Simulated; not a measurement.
Harmonic frequencies (cm⁻¹) at PBE0-D4/def2-TZVP from the program: 122, 123, 158, 159, 188, 226, 226, 350, 371, 404, 407, 407, 437, 491, 491, 514, 525, 656, 726, 727, 727, 1522, 1522, 1522, 1527, 3564, 3564, 3565, 3567, 3669, 3669, 3669, 3670.

Each molecule was computed in one conformer, which needn't be the lowest.

Which molecule is it?
A. `[OH][Ti]([OH])([OH])[I]`
B. `FC(F)(F)C[O][Ti]([F])([F])[F]`
C. `O=C=[N][Ti]([F])([F])[N]=C=O`
D. `[NH2][Ti]([NH2])([NH2])[NH2]`

D.

Wall times of runs on species here: PBE0-D4/def2-TZVP vibrational analysis (4 runs), 44 s to 2.7 min each. They ran on one NVIDIA H100 GPU, with 2 to 4 threads of AMD EPYC 7R13 (where recorded). Some shared hosts and GPUs; development build.
